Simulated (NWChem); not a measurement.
```tsv
	SMILES	formula	geometry optimised at
A	C(=NB(F)C)=O	C2H3BFNO	PBE0/def2-SVP
B	F[SiH2]C(F)F	CH3F3Si	PBE0/def2-SVP
C	C(C[SiH2]O)#C	C3H6OSi	B3LYP/6-31G* (spherical d)
D	FB1C=NCO1	C2H3BFNO	PBE0/def2-SVP
```

Problem. Rank by dipole moment, lowest first, as NWChem gives it at r2SCAN/def2-SVP. Flexible species stand in one conformer each, which need not be the lowest.

Solution. D (0.86 D), C (1.17 D), A (1.81 D), B (2.57 D)
